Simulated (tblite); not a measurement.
Parent: `[CH3:1][Si@@H:2]([OH:3])[SH:4]` with C1–Si2–O3–H 152°, C1–Si2–S4–H 56°, CH6OSSi.

Computed geometry: GFN2-xTB, gas phase. One conformer each, not checked by frequencies here.

```tsv
coordinate of the parent	value
C1–Si2	1.889 Å
Si2–O3	1.618 Å
Si2–S4	2.166 Å
C1–Si2–O3	107.2°
C1–Si2–S4	111.5°
O3–Si2–S4	106.9°
```

Task: How does the shared frame change in `[CH2:1]=[C:2]([CH3:3])[Si@:4]([CH3:5])([OH:6])[SH:7]` with C1–C2–Si4–C5 109°, C2–Si4–O6–H -56°, C2–Si4–S7–H 172°, C4H10OSSi? Atoms pair as C1 = C5, Si2 = Si4, O3 = O6, S4 = S7 (parent first).

Result: 
| parent | relative | value in the relative | change |
| --- | --- | --- | --- |
| C1–Si2 | C5–Si4 | 1.895 Å | +0.006 |
| Si2–O3 | Si4–O6 | 1.630 Å | +0.012 |
| Si2–S4 | Si4–S7 | 2.182 Å | +0.016 |
| C1–Si2–O3 | C5–Si4–O6 | 104.6° | -2.6 |
| C1–Si2–S4 | C5–Si4–S7 | 110.6° | -0.9 |
| O3–Si2–S4 | O6–Si4–S7 | 108.7° | +1.8 |

Of the parent's bonds, Si2–S4 changes most (+0.016 Å). Bonds of the relative outside the shared frame: C1=C2 1.327, C2–C3 1.498, C2–Si4 1.889 Å. Point group C1 → C1.

Task: How does the shared frame change in `[CH3:1][Si@@:2]([OH:3])([SH:4])[c:5]1[cH:6][cH:7][cH:8][cH:9][cH:10]1` with C1–Si2–O3–H 59°, C1–Si2–S4–H 175°, C1–Si2–C5–C6 118°, C7H10OSSi? Atoms pair as C1 = C1, Si2 = Si2, O3 = O3, S4 = S4 (parent first).

Result: 
```csv
parent,relative,value in the relative,change
C1–Si2,C1–Si2,1.896 Å,+0.007
Si2–O3,Si2–O3,1.631 Å,+0.013
Si2–S4,Si2–S4,2.180 Å,+0.014
C1–Si2–O3,C1–Si2–O3,113.2°,+6.0
C1–Si2–S4,C1–Si2–S4,105.1°,-6.4
O3–Si2–S4,O3–Si2–S4,109.3°,+2.4
```

Of the parent's bonds, Si2–O3 and Si2–S4 change most and about equally (+0.013 to +0.014 Å). Bonds of the relative outside the shared frame: Si2–C5 1.883, C5–C6 1.391, C6–C7 1.383, C7–C8 1.385, C8–C9 1.385, C9–C10 1.383, C5–C10 1.392 Å. Point group C1 → C1.

Task: How does the shared frame change in `[CH3:1][S:2][Si@:3]([CH3:4])([OH:5])[SH:6]` with C1–S2–Si3–C4 63°, S2–Si3–O5–H -76°, S2–Si3–S6–H -26°, C2H8OS2Si? Atoms pair as C1 = C4, Si2 = Si3, O3 = O5, S4 = S6 (parent first).

Result: 
```json
{"parent": "C1–Si2", "relative": "C4–Si3", "value in the relative": "1.894 Å", "change": "+0.005"}
{"parent": "Si2–O3", "relative": "Si3–O5", "value in the relative": "1.623 Å", "change": "+0.005"}
{"parent": "Si2–S4", "relative": "Si3–S6", "value in the relative": "2.157 Å", "change": "-0.009"}
{"parent": "C1–Si2–O3", "relative": "C4–Si3–O5", "value in the relative": "105.2°", "change": "-2.0"}
{"parent": "C1–Si2–S4", "relative": "C4–Si3–S6", "value in the relative": "112.8°", "change": "+1.3"}
{"parent": "O3–Si2–S4", "relative": "O5–Si3–S6", "value in the relative": "109.5°", "change": "+2.6"}
```

Of the parent's bonds, Si2–S4 changes most (-0.009 Å). Bonds of the relative outside the shared frame: C1–S2 1.817, S2–Si3 2.161 Å. Point group C1 → C1.

Task: How does the shared frame change in `[CH3:1][C:2](=[O:3])[O:4][Si@@:5]([CH3:6])([OH:7])[SH:8]` with C1–C2–O4–Si5 -178°, C2–O4–Si5–C6 -86°, O4–Si5–O7–H -44°, O4–Si5–S8–H -152°, C3H8O3SSi? Atoms pair as C1 = C6, Si2 = Si5, O3 = O7, S4 = S8 (parent first).

Result: 
```csv
parent,relative,value in the relative,change
C1–Si2,C6–Si5,1.896 Å,+0.007
Si2–O3,Si5–O7,1.620 Å,+0.002
Si2–S4,Si5–S8,2.138 Å,-0.028
C1–Si2–O3,C6–Si5–O7,113.8°,+6.6
C1–Si2–S4,C6–Si5–S8,113.9°,+2.4
O3–Si2–S4,O7–Si5–S8,106.0°,-0.9
```

Of the parent's bonds, Si2–S4 changes most (-0.028 Å). Bonds of the relative outside the shared frame: C1–C2 1.499, C2=O3 1.205, C2–O4 1.326, O4–Si5 1.671 Å. Point group C1 → C1.

Task: How does the shared frame change in `[CH3:1][Si@:2]([OH:3])([SH:4])[CH2:5][SiH3:6]` with C1–Si2–O3–H -60°, C1–Si2–S4–H 179°, C1–Si2–C5–Si6 -62°, C2H10OSSi2? Atoms pair as C1 = C1, Si2 = Si2, O3 = O3, S4 = S4 (parent first).

Result: 
```csv
parent,relative,value in the relative,change
C1–Si2,C1–Si2,1.894 Å,+0.005
Si2–O3,Si2–O3,1.631 Å,+0.013
Si2–S4,Si2–S4,2.183 Å,+0.017
C1–Si2–O3,C1–Si2–O3,113.5°,+6.3
C1–Si2–S4,C1–Si2–S4,104.6°,-6.9
O3–Si2–S4,O3–Si2–S4,108.4°,+1.5
```

Of the parent's bonds, Si2–S4 changes most (+0.017 Å). Bonds of the relative outside the shared frame: Si2–C5 1.891, C5–Si6 1.901 Å. Point group C1 → C1.

Cost: 6 timed runs behind this (GFN2-xTB geometry optimisation; inputs of 10 to 20 atoms) took 0.59 to 2 s of wall time each (median 0.9 s), on one thread of Arm Neoverse N1. The hosts were shared with other jobs, which can slow a run.
